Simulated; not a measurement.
A nudged elastic band was laid between two geometries of CH4NPSi (8 atoms, charge 0, multiplicity 1).

Theory: RKS PBE-D4/def2-SVP.

```json
{
  "movable images": "9",
  "climbing image": "yes",
  "spring": "5.0 eV/Å²",
  "optimiser": "quadratic models (default)",
  "start path": "through a guess of the saddle point",
  "force threshold": "0.03 eV/Å",
  "iteration limit": "55",
  "end points": "relaxed"
}
```

Image 0:

```xyz
8
Properties=species:S:1:pos:R:3
N 2.010 -0.590 2.112
C 1.285 -0.099 1.331
Si 0.123 0.634 0.072
P -1.400 -0.981 -0.428
H 0.968 1.107 -1.075
H -0.565 1.797 0.723
H -0.448 -1.703 -1.234
H -1.882 -0.222 -1.557
```

Image 10:

```xyz
8
Properties=species:S:1:pos:R:3
N 2.026 -0.873 1.592
C 1.274 -0.192 1.000
Si 0.045 0.819 0.031
P -1.397 -0.491 -1.140
H 0.826 1.686 -0.911
H -0.713 1.661 1.013
H -1.639 -1.343 -0.003
H -0.331 -1.324 -1.637
```

(1) What changes between the two ends?

(2) Give the energies along the band, and the barrier.

(3) What is the geometry of the highest image?

(4) What are the harmonic wavenumbers there?

## Answers

(1) No bond is made or broken. The dihedral H5–Si3–P4–H7 goes from 43 to 166°.

(2) The forces met the threshold. The highest image is number 5 of 0 to 10, 0.055 eV above the first end and 0.078 eV above the last; the last end lies 0.024 eV below the first. A vibrational analysis at the climbing image gives one clearly imaginary mode, 146i cm⁻¹: a first-order saddle point.

```csv
image,path coordinate (Å),energy (eV),dihedral H5–Si3–P4–H7 (°)
0,0.00,0.000,43
1,0.33,0.005,54
2,0.65,0.019,66
3,0.98,0.036,78
4,1.30,0.050,90
5,1.63,0.055,103
6,1.96,0.046,116
7,2.30,0.026,129
8,2.64,0.002,141
9,2.98,-0.017,154
10,3.31,-0.024,166
```

(3) 
```xyz
8
Properties=species:S:1:pos:R:3
N 2.046 -0.788 1.746
C 1.268 -0.169 1.122
Si 0.019 0.769 0.108
P -1.577 -0.688 -0.657
H 0.768 1.449 -1.000
H -0.586 1.798 1.014
H -0.749 -1.832 -0.375
H -1.096 -0.597 -2.012
```

(4) 146i, 112, 244, 336, 435, 478, 585, 659, 677, 724, 803, 900, 1049, 2180, 2194, 2234, 2323, 2341 cm⁻¹.

The run took 110 s on 1 thread of Intel(R) Xeon(R) Platinum 8375C CPU @ 2.90GHz (Ice Lake), on a shared host, peak memory 0.14 GiB.
